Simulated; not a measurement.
`[NH2][GeH2][SiH2]F` + `BC[SiH2]CF` → `FC[SiH2][SiH2]F` + `B[CH2][GeH2][NH2]`  (redistribution)

Isolated molecules relaxed with PBE0-D4/def2-TZVP; ΔE leaves out vibrations. CCSD(T)/CBS adds triple-zeta CCSD(T) − MP2 to the extrapolated MP2 energy (def2 sets, frozen cores). DFT in def2-TZVPP. B3LYP here is the variant with VWN-RPA as its local correlation; programs differ in this. For Ge outer-core shells are correlated without core-valence functions, which leaves a few kJ/mol of doubt a bond. Scalar relativity is left out up to krypton. One conformer a species, not always the lowest.

Problem. Is it downhill or uphill in electronic energy at CCSD(T)/CBS, and by how much? (Estimate.)

Solution. The program gave: Uphill: ΔE = +16.4 kJ/mol.

Problem. What do these levels give: PBE-D4, r2SCAN-D4, PBE0-D4, B3LYP-D4, PBE0, B3LYP, SCS-MP2/def2-TZVPP, CCSD/def2-TZVPP, CCSD(T)/def2-TZVPP, MP2/def2-QZVPP, SCS-MP2/def2-QZVPP, HF/CBS(def2)? (Estimate.)

Solution. Computed: PBE-D4 15.5, r2SCAN-D4 18.7, PBE0-D4 16.7, B3LYP-D4 20.1, PBE0 17.3, B3LYP 21.3, SCS-MP2/def2-TZVPP 16.9, CCSD/def2-TZVPP 16.3, CCSD(T)/def2-TZVPP 14.8, MP2/def2-QZVPP 17.0, SCS-MP2/def2-QZVPP 17.9, HF/CBS(def2) 25.1 kJ/mol.

Largest T1 diagnostic among the species: 0.012.

In def2-TZVPP, CCSD(T) changes the Hartree–Fock value by −9.2 kJ/mol (the triples alone add −1.6 kJ/mol) and MP2 changes it by −8.2 kJ/mol.

Wall-clock times of runs on species here (10 to 13 atoms): PBE-D4/def2-TZVPP single point (4 runs), 2.5 to 4.4 s each; B3LYP-D4/def2-TZVPP single point (4 runs), 4.9 to 8.5 s each; PBE0-D4/def2-TZVP relaxation (4 runs), 25 to 61 s each; CCSD(T)/def2-TZVPP single point (4 runs), 2.9 to 4.9 min each. They ran on 4 threads of various Arm Neoverse processors. The hosts were shared with other jobs. The program was a development build.
